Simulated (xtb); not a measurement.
xtb input:

```bash
xtb mol.xyz --gfnff --opt tight --chrg 0 --uhf 1
```
mol.xyz:
```
5

Be    -0.90991514    -0.52635867    -0.69382244
C      0.30786388     0.17809004     0.23475032
H      0.86726306    -0.57499595     0.80022571
H     -0.10131557     0.89286335     0.95689965
H      1.02652982     0.71902706    -0.39033749
```

Task: Which total energy does the run end on?

Result: -0.57594 Eh (GFN-FF).
